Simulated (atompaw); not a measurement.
Mg (Z = 12): PAW (atompaw) pseudisation with PBE, scalar-relativistic reference atom.

atompaw 4.2.0.5 input, output lines left out:

```
Mg 12
GGA-PBE scalarrelativistic loggrid 1500 logderivrange -2 5 176
3 3 0 0 0 0
3 1 0
0 0 0
c
c
v
c
v
2
2.70 2.40 1.95 2.05
y
0.45
n
y
3
n
y
-0.15
y
2.2
n
custom rrkj gramschmidtortho gaussian
3 0 troulliermartins
2.70
2.70
2.70
2.70
2.50
2.70
```

Results:

| Property | Result |
| --- | --- |
| Cutoffs needed | 6 Ry and 6 Ry (the cutoffs (Ry, on a coarse ladder) from which the occupation-weighted sum of valence levels, in a spherical-Bessel basis at the reference potential, stays within 10 and 1 mRy of its value at 400 Ry) |
| Ghost test | no extra level below or beside the all-electron valence levels (s, p, d, f tested) (spherical-Bessel basis up to 400 Ry, 20 bohr box) |
| Lowest eigenvalue of the overlap operator | 0.41 (s channel) |
| Overlap eigenvalues printed by atompaw (projector basis) | 0.0308, 0.089, 0.122, 2.07, 15.6, 1.46e+04 |
| Warning | the pseudo core plus compensation charge is negative at some radii, so no UPF file was written |
| Share of each valence orbital outside the PAW sphere | 3s 58 %, 3p 83 % |

Generation and tests took about 4 s on one core of a shared server CPU.
